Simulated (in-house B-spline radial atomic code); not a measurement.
Ionisation energies with and without relativity, with size and susceptibility from the Dirac run. Dirac energy differences include first-order Breit, QED and recoil terms. NIST's values go from ground level to ground level; the uncertainty of those that are theory runs from under 0.1 % in few-electron ions to several per cent in heavy many-electron ones. Computed with a B-spline radial code for spherical atoms: non-relativistic Hartree-Fock and Dirac-Hartree-Fock, averages of the configuration (point nuclei without relativity, finite nuclei with it).

For ions that NIST doesn't list, the configuration is carried over from the isoelectronic series.

```json
{"ion": "Ge5+", "configuration": "[Ar] 3d9", "configuration after": "[Ar] 3d8", "ionisation non-relativistic (eV)": "116.87", "ionisation Dirac Breit and QED (eV)": "116.15", "tabulated value (eV)": "115.9", "tabulated kind": "semi-empirical", "radius at density 0.001 (bohr)": "2.157", "diamagnetic susceptibility (10⁻⁶ cm³/mol)": "-7.2772"}
{"ion": "Ru5+", "configuration": "[Kr] 4d3", "configuration after": "[Kr] 4d2", "ionisation non-relativistic (eV)": "75.23", "ionisation Dirac Breit and QED (eV)": "74.48", "tabulated value (eV)": "76", "tabulated kind": "tabulated theory", "radius at density 0.001 (bohr)": "2.815", "diamagnetic susceptibility (10⁻⁶ cm³/mol)": "-15.545"}
{"ion": "Am5+", "configuration": "[Rn] 5f4", "configuration after": "[Rn] 5f3", "ionisation non-relativistic (eV)": "76.54", "ionisation Dirac Breit and QED (eV)": "66.84", "tabulated value (eV)": "67.9", "tabulated kind": "tabulated theory", "radius at density 0.001 (bohr)": "3.202", "diamagnetic susceptibility (10⁻⁶ cm³/mol)": "-34.149"}
{"ion": "Og5+", "configuration": "[Rn] 5f14 6d10 7s2 7p1", "configuration after": "[Rn] 5f14 6d10 7s2", "ionisation non-relativistic (eV)": "52.98", "ionisation Dirac Breit and QED (eV)": "57.21", "tabulated value (eV)": "-", "tabulated kind": "-", "radius at density 0.001 (bohr)": "3.443", "diamagnetic susceptibility (10⁻⁶ cm³/mol)": "-40.965"}
```

Cost: 16 timed runs behind this took 0.06 to 2.8 s of wall time each (median 0.64 s), on one thread (processor not recorded).
